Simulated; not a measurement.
The geometry has C3v symmetry (within 0.05 Å) and had no frequency check at the DFT level, so a distortion to lower symmetry isn't ruled out.

C13Si13H30 nanodot (charge 0, multiplicity 1)

Method: PBE0-D3(BJ)/def2-SVP // PBE-D3(BJ)/def2-SVP.

```json
{
 "HOMO": "-7.29 eV",
 "dipole_moment": "2.14 D",
 "LUMO": "-0.31 eV",
 "HOMO–LUMO gap": "6.98 eV",
 "vertical ionisation energy (Delta-SCF)": "8.40 eV",
 "total_energy": "-4273.7077 Ha"
}
```

Bonds (Å): Si1–C2 1.913, Si1–C3 1.906, Si1–C4 1.906, Si1–C6 1.906, C2–Si5 1.905, C2–Si7 1.905, C2–Si8 1.905, C3–Si9 1.901, C3–Si13 1.901, C3–H27 1.115, C4–Si10 1.901, C4–Si14 1.901, C4–H28 1.115, Si5–C11 1.903, Si5–C12 1.903, Si5–H29 1.511, C6–Si17 1.901, C6–Si18 1.901, C6–H30 1.115, Si7–C15 1.903, Si7–C19 1.903, Si7–H31 1.511, Si8–C16 1.903, Si8–C20 1.903, Si8–H32 1.511, Si9–C11 1.902, Si9–C21 1.895, Si9–H33 1.511, Si10–C12 1.902, Si10–C21 1.895, Si10–H34 1.511, C11–Si22 1.897, C11–H35 1.114, C12–Si23 1.897, C12–H36 1.114, Si13–C15 1.902, Si13–C24 1.895, Si13–H37 1.511, Si14–C16 1.902, Si14–C25 1.895, Si14–H38 1.511, C15–Si22 1.897, C15–H39 1.114, C16–Si23 1.897, C16–H40 1.114, Si17–C19 1.902, Si17–C24 1.895, Si17–H41 1.511, Si18–C20 1.902, Si18–C25 1.895, Si18–H42 1.511, C19–Si26 1.897, C19–H43 1.114, C20–Si26 1.897, C20–H44 1.114, C21–H45 1.112, C21–H46 1.112, Si22–H47 1.509, Si22–H48 1.509, Si23–H49 1.509, Si23–H50 1.509, C24–H51 1.112, C24–H52 1.112, C25–H53 1.112, C25–H54 1.112, Si26–H55 1.509, Si26–H56 1.509. Bond angles (°): C2–Si1–C3 108.3, C2–Si1–C4 108.3, C2–Si1–C6 108.3, C3–Si1–C4 110.6, C3–Si1–C6 110.6, C4–Si1–C6 110.6, Si1–C2–Si5 109.0, Si1–C2–Si7 109.0, Si1–C2–Si8 109.0, Si5–C2–Si7 110.0, Si5–C2–Si8 110.0, Si7–C2–Si8 110.0, Si1–C3–Si9 110.5, Si1–C3–Si13 110.5, Si1–C3–H27 107.8, Si9–C3–Si13 111.0, Si9–C3–H27 108.5, Si13–C3–H27 108.5, Si1–C4–Si10 110.5, Si1–C4–Si14 110.5, Si1–C4–H28 107.8, Si10–C4–Si14 111.0, Si10–C4–H28 108.5, Si14–C4–H28 108.4, C2–Si5–C11 108.9, C2–Si5–C12 108.9, C2–Si5–H29 109.3, C11–Si5–C12 111.0, C11–Si5–H29 109.4, C12–Si5–H29 109.4, Si1–C6–Si17 110.5, Si1–C6–Si18 110.5, Si1–C6–H30 107.8, Si17–C6–Si18 111.0, Si17–C6–H30 108.5, Si18–C6–H30 108.4, C2–Si7–C15 108.9, C2–Si7–C19 108.9, C2–Si7–H31 109.3, C15–Si7–C19 111.0, C15–Si7–H31 109.4, C19–Si7–H31 109.4, C2–Si8–C16 108.9, C2–Si8–C20 108.9, C2–Si8–H32 109.3, C16–Si8–C20 111.0, C16–Si8–H32 109.4, C20–Si8–H32 109.4, C3–Si9–C11 107.0, C3–Si9–C21 109.9, C3–Si9–H33 109.9, C11–Si9–C21 109.7, C11–Si9–H33 109.8, C21–Si9–H33 110.4, C4–Si10–C12 107.0, C4–Si10–C21 109.9, C4–Si10–H34 109.9, C12–Si10–C21 109.7, C12–Si10–H34 109.8, C21–Si10–H34 110.4, Si5–C11–Si9 109.9, Si5–C11–Si22 110.4, Si5–C11–H35 108.0, Si9–C11–Si22 111.0, Si9–C11–H35 108.8, Si22–C11–H35 108.6, Si5–C12–Si10 109.9, Si5–C12–Si23 110.4, Si5–C12–H36 108.0, Si10–C12–Si23 111.0, Si10–C12–H36 108.8, Si23–C12–H36 108.6, C3–Si13–C15 107.0, C3–Si13–C24 109.9, C3–Si13–H37 109.9, C15–Si13–C24 109.7, C15–Si13–H37 109.8, C24–Si13–H37 110.4, C4–Si14–C16 107.1, C4–Si14–C25 109.9, C4–Si14–H38 109.9, C16–Si14–C25 109.7, C16–Si14–H38 109.8, C25–Si14–H38 110.4, Si7–C15–Si13 109.9, Si7–C15–Si22 110.4, Si7–C15–H39 108.0, Si13–C15–Si22 111.0, Si13–C15–H39 108.8, Si22–C15–H39 108.6, Si8–C16–Si14 109.9, Si8–C16–Si23 110.4, Si8–C16–H40 108.1, Si14–C16–Si23 111.0, Si14–C16–H40 108.8, Si23–C16–H40 108.6, C6–Si17–C19 107.0, C6–Si17–C24 109.9, C6–Si17–H41 109.9, C19–Si17–C24 109.7, C19–Si17–H41 109.8, C24–Si17–H41 110.4, C6–Si18–C20 107.1, C6–Si18–C25 109.9, C6–Si18–H42 109.9, C20–Si18–C25 109.7, C20–Si18–H42 109.8, C25–Si18–H42 110.4, Si7–C19–Si17 109.9, Si7–C19–Si26 110.4, Si7–C19–H43 108.0, Si17–C19–Si26 111.0, Si17–C19–H43 108.8, Si26–C19–H43 108.6, Si8–C20–Si18 109.9, Si8–C20–Si26 110.4, Si8–C20–H44 108.1, Si18–C20–Si26 111.0, Si18–C20–H44 108.8, Si26–C20–H44 108.6, Si9–C21–Si10 111.0, Si9–C21–H45 109.6, Si9–C21–H46 109.7, Si10–C21–H45 109.6, Si10–C21–H46 109.7, H45–C21–H46 107.1, C11–Si22–C15 107.5, C11–Si22–H47 110.4, C11–Si22–H48 110.4, C15–Si22–H47 110.4, C15–Si22–H48 110.4, H47–Si22–H48 107.8, C12–Si23–C16 107.5, C12–Si23–H49 110.4, C12–Si23–H50 110.4, C16–Si23–H49 110.4, C16–Si23–H50 110.4, H49–Si23–H50 107.8, Si13–C24–Si17 111.0, Si13–C24–H51 109.6, Si13–C24–H52 109.7, Si17–C24–H51 109.6, Si17–C24–H52 109.7, H51–C24–H52 107.1, Si14–C25–Si18 111.0, Si14–C25–H53 109.6, Si14–C25–H54 109.7, Si18–C25–H53 109.6, Si18–C25–H54 109.7, H53–C25–H54 107.1, C19–Si26–C20 107.5, C19–Si26–H55 110.4, C19–Si26–H56 110.4, C20–Si26–H55 110.4, C20–Si26–H56 110.4, H55–Si26–H56 107.8.
Charge 0, spin multiplicity 1.
